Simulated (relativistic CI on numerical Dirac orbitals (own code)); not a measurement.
# Inner-shell lines of Te20+

These numbers are calculated, not measured: Dirac-Coulomb-Breit CI, KLI orbitals optimised for each configuration, QED by a radiative potential, valence Slater integrals scaled by 0.85 (own radial code, finite nucleus).

Configuration list (outside the closed core [Ar]): 3d¹⁰4s²4p², 3d⁹4s²4p³, 3d⁹4s²4p²4f, 3d⁹4s²4p²5p, 3d⁹4s4p⁴, 3d¹⁰4s4p³. Levels of other configurations are missing.

The table holds the strongest lines. The upper levels have an inner-shell vacancy. Auger decay, open to those above the ionisation limit, is not computed, and radiative decays to configurations outside the model are missing too. Absolute energies can be off by a few tenths of a per cent, so close lines can change order. LS names give the leading component, which can be well under half, for lower levels too. Brackets number the levels in order of energy.

```
E (eV)                   Upper               Lower   A (s⁻¹)  gA (s⁻¹)
538.28     3d⁹4s²4p³ ³D°3 [33]  3d¹⁰4s²4p² ¹D2 [3]  1.17e+12  8.21e+12
539.90     3d⁹4s²4p³ ³D°3 [45]  3d¹⁰4s²4p² ³P2 [4]  1.07e+12  7.48e+12
714.24  3d⁹4s²4p²4f ³P°2 [179]  3d¹⁰4s²4p² ³P1 [2]  1.76e+12  8.81e+12
714.34  3d⁹4s²4p²4f ⁵F°1 [121]  3d¹⁰4s²4p² ³P0 [1]  3.49e+12  1.05e+13
714.88  3d⁹4s²4p²4f ⁵P°1 [186]  3d¹⁰4s²4p² ³P1 [2]  2.44e+12  7.33e+12
715.74  3d⁹4s²4p²4f ³G°3 [207]  3d¹⁰4s²4p² ¹D2 [3]  1.65e+12  1.16e+13
716.19  3d⁹4s²4p²4f ¹F°3 [315]  3d¹⁰4s²4p² ³P2 [4]  1.68e+12  1.18e+13
716.26  3d⁹4s²4p²4f ³F°2 [209]  3d¹⁰4s²4p² ¹D2 [3]  1.42e+12  7.10e+12
716.48  3d⁹4s²4p²4f ³P°1 [211]  3d¹⁰4s²4p² ¹D2 [3]  4.05e+12  1.21e+13
717.53  3d⁹4s²4p²4f ³D°3 [323]  3d¹⁰4s²4p² ³P2 [4]  1.94e+12  1.35e+13
725.75  3d⁹4s²4p²4f ³D°2 [367]  3d¹⁰4s²4p² ³P2 [4]  1.38e+12  6.92e+12
729.96  3d⁹4s²4p²4f ³P°2 [319]  3d¹⁰4s²4p² ¹D2 [3]  2.30e+12  1.15e+13
730.62  3d⁹4s²4p²4f ³D°2 [325]  3d¹⁰4s²4p² ¹D2 [3]  2.18e+12  1.09e+13
731.17  3d⁹4s²4p²4f ³P°1 [314]  3d¹⁰4s²4p² ³P1 [2]  7.04e+12  2.11e+13
731.56  3d⁹4s²4p²4f ³P°0 [317]  3d¹⁰4s²4p² ³P1 [2]  8.51e+12  8.51e+12
731.63  3d⁹4s²4p²4f ³D°1 [220]  3d¹⁰4s²4p² ³P0 [1]  3.47e+13  1.04e+14
732.13  3d⁹4s²4p²4f ³P°1 [223]  3d¹⁰4s²4p² ³P0 [1]  3.46e+12  1.04e+13
732.19  3d⁹4s²4p²4f ³P°2 [319]  3d¹⁰4s²4p² ³P1 [2]  6.19e+12  3.09e+13
732.21  3d⁹4s²4p²4f ³D°3 [332]  3d¹⁰4s²4p² ¹D2 [3]  2.77e+13  1.94e+14
732.34  3d⁹4s²4p²4f ³D°3 [333]  3d¹⁰4s²4p² ¹D2 [3]  3.21e+12  2.25e+13
732.35  3d⁹4s²4p²4f ³S°1 [320]  3d¹⁰4s²4p² ³P1 [2]  2.22e+13  6.67e+13
732.56  3d⁹4s²4p²4f ³P°1 [321]  3d¹⁰4s²4p² ³P1 [2]  1.05e+13  3.14e+13
732.60  3d⁹4s²4p²4f ³P°2 [334]  3d¹⁰4s²4p² ¹D2 [3]  3.39e+13  1.70e+14
732.84  3d⁹4s²4p²4f ³D°2 [325]  3d¹⁰4s²4p² ³P1 [2]  2.28e+13  1.14e+14
732.84  3d⁹4s²4p²4f ³G°3 [383]  3d¹⁰4s²4p² ³P2 [4]  1.40e+13  9.77e+13
732.93  3d⁹4s²4p²4f ³D°3 [336]  3d¹⁰4s²4p² ¹D2 [3]  5.59e+12  3.92e+13
733.10  3d⁹4s²4p²4f ¹P°1 [337]  3d¹⁰4s²4p² ¹D2 [3]  3.54e+13  1.06e+14
733.14  3d⁹4s²4p²4f ³P°0 [327]  3d¹⁰4s²4p² ³P1 [2]  3.29e+13  3.29e+13
733.27  3d⁹4s²4p²4f ¹D°2 [328]  3d¹⁰4s²4p² ³P1 [2]  2.51e+12  1.25e+13
733.40  3d⁹4s²4p²4f ¹F°3 [384]  3d¹⁰4s²4p² ³P2 [4]  2.30e+13  1.61e+14
733.44  3d⁹4s²4p²4f ¹P°1 [387]  3d¹⁰4s²4p² ¹S0 [5]  3.80e+13  1.14e+14
733.44  3d⁹4s²4p²4f ¹P°1 [385]  3d¹⁰4s²4p² ³P2 [4]  4.10e+13  1.23e+14
733.49  3d⁹4s²4p²4f ¹D°2 [386]  3d¹⁰4s²4p² ³P2 [4]  3.75e+13  1.87e+14
734.83  3d⁹4s²4p²4f ³P°2 [334]  3d¹⁰4s²4p² ³P1 [2]  3.23e+12  1.62e+13
735.00  3d⁹4s²4p²4f ³D°1 [352]  3d¹⁰4s²4p² ¹D2 [3]  3.42e+12  1.03e+13
```

Cost: the calculation behind this took 1.3 s of wall time on one thread (processor not recorded).
